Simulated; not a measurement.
Reactions of `FC[SiH2][SeH]`.

Computed with an electronic-structure code on PBE0-D4/def2-TZVP structures; ΔE is electronic, products minus reactants. CCSD(T)/CBS adds triple-zeta CCSD(T) − MP2 to the extrapolated MP2 energy (def2 sets, frozen cores). This one scheme is used for every species, atoms too. For atomizations the MP2-based limit and the directly extrapolated one differ by several kJ/mol either way, and by 10 to 25 for some Ge, Se and Sn compounds, so smaller differences from it don't rank the levels. Functionals use def2-TZVPP. Open shells (•) are unrestricted, without spin–orbit coupling. Spin–orbit coupling would lower the free atoms: a little for C, F, Si; clearly for Se. def2 core potentials past Kr. Bonds to Se, Sn are less sure, by a few kJ/mol each and by 10 to 20 or more in all where they break to atoms, as the def2 sets lack core-valence functions. Scalar relativity is left out up to krypton. One conformer a species, not always the lowest.

| reaction | PBE0-D4 (kcal/mol) | MP2/CBS(def2) (kcal/mol) | ωB97M-V (kcal/mol) | PBE-D4 (kcal/mol) | CCSD(T)/CBS(def2) (kcal/mol) |
| --- | --- | --- | --- | --- | --- |
| `FC[SiH2][SeH]` + `CCCO` → `CCCOCF` + `[SiH3][SeH]` | 2.1 | 3.2 | 1.9 | 2.4 | 2.4 |
| `FC[SiH2][SeH]` + H₂ → `FC[SiH3]` + H₂Se | 10.6 | 13.0 | 9.6 | 11.1 | 10.6 |
| `FC[SiH2][SeH]` → `[CH2]F`• + `[SiH2][SeH]`• | 79.5 | 87.8 | 84.7 | 78.8 | 84.6 |
| `FC[SiH2][SeH]` + `FC1C[SiH2]1` → `FC1([SeH])C[SiH2]1` + `FC[SiH3]` | 23.0 | 21.8 | 22.2 | 21.6 | 22.0 |
| `FC[SiH2][SeH]` → C• + F• + 5 H• + Se• + Si• | 689.7 | 701.0 | 692.3 | 700.6 | 694.8 |
| `FC[SiH2][SeH]` + `O[SiH3]` → `O[SiH2][SiH2][SeH]` + `CF` | -7.8 | -4.7 | -4.0 | -8.3 | -5.4 |
| `FC[SiH2][SeH]` + `COCF` → `COC(F)[SeH]` + `FC[SiH3]` | 28.0 | 28.7 | 26.9 | 26.4 | 27.7 |
| `FC[SiH2][SeH]` + H₂S → `SC[SiH2][SeH]` + H–F | -13.2 | -18.4 | -11.8 | -12.2 | -14.9 |
| `FC[SiH2][SeH]` + `[F][Sn]([Cl])([Cl])[Cl]` → `FC[SiH2]F` + `[Cl][Sn]([Cl])([Cl])[SeH]` | -25.1 | -28.0 | -25.7 | -23.6 | -26.4 |
| `FC[SiH2][SeH]` + `[F][SnH3]` → `FC[SiH2][SnH2][F]` + H₂Se | 8.0 | 9.6 | 9.1 | 7.0 | 8.4 |

Largest T1 diagnostic: 0.015, for `[CH2]F`•.

Wall times of runs on species here (2 to 15 atoms): PBE-D4/def2-TZVPP single point (24 runs), 0.1 to 4.4 s each on 2 to 4 threads; B97M-V/def2-TZVPP single point (21 runs), 0.15 to 12 s each on 2 to 4 threads; PBE0-D4/def2-TZVP relaxation (24 runs), 0.15 to 44 s each on 2 to 4 threads, plus one NVIDIA H100 GPU for one of the runs; PBE0-D4/def2-TZVP vibrational analysis (21 runs), 0.15 s to 4.2 min each on 2 to 4 threads. They ran on various AMD EPYC, Arm Neoverse and Intel Xeon processors (where recorded). Some hosts and some GPUs were shared, so the times are rough. The program was a development build.
